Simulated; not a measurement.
C2H7NSi can be A, `C=NC[SiH3]`, or B, `CC1N[SiH2]1`.

Calculated with an electronic-structure code (gas phase, PBE0-D4/def2-TZVP geometries, no zero-point term in ΔE). CCSD(T)/CBS is the MP2 limit (def2-TZVPP, def2-QZVPP) plus CCSD(T) − MP2 in def2-TZVPP, frozen cores. Functionals use def2-TZVPP. B3LYP here is the variant with VWN-RPA as its local correlation; programs differ in this. Each species was taken in one conformer, which may not be the lowest.

**Question.** Which isomer does CCSD(T)/CBS put lower? Give the gap. (An estimate is asked.)

**Answer.** The calculation gave: B, by 14.3 kJ/mol.

**Question.** Give E(B) − E(A) in kJ/mol with B3LYP, BLYP-D4, MP2/def2-TZVPP, PBE-D4, CCSD(T)/def2-TZVPP, CCSD(T)/def2-SVP, ωB97M-V. (Estimate.)

**Answer.** The program gave: B3LYP -1.9, BLYP-D4 3.8, MP2/def2-TZVPP -20.9, PBE-D4 -18.3, CCSD(T)/def2-TZVPP -7.8, CCSD(T)/def2-SVP 12.3, ωB97M-V -16.8. The order is the other way round with BLYP-D4, CCSD(T)/def2-SVP.

**Question.** Does the order hold for the free energy at 298.15 K (harmonic terms from PBE0-D4)? (Estimate.)

**Answer.** The calculation gave: Too close to call: G(B) − G(A) = -1.5 kJ/mol, for one conformer each.

Largest T1 diagnostic: 0.012.

From PBE to PBE0 (25 % exact exchange), in def2-TZVPP and without D4, E(B) − E(A) moves by −4.8 kJ/mol. Leaving LDA and LC-ωPBE aside and taking each functional with its dispersion term where it has one, the values, not all of them listed here, spread over 29.5 kJ/mol, from PBE-QIDH to BLYP-D4. LDA lies −20.3 kJ/mol from PBE without D4.

Wall-clock times of runs on species here (11 atoms): BLYP-D4/def2-TZVPP single point (2 runs), 2.9 to 3.1 s each; PBE0-D4/def2-TZVPP single point (2 runs), 3.9 to 4.2 s each; MP2/def2-QZVPP single point (2 runs), 32 to 39 s each; CCSD(T)/def2-TZVPP single point (2 runs), 7.4 to 8 min each. They ran on 2 threads of Arm Neoverse V1. The hosts were shared, so the times are rough. The program was a development build.
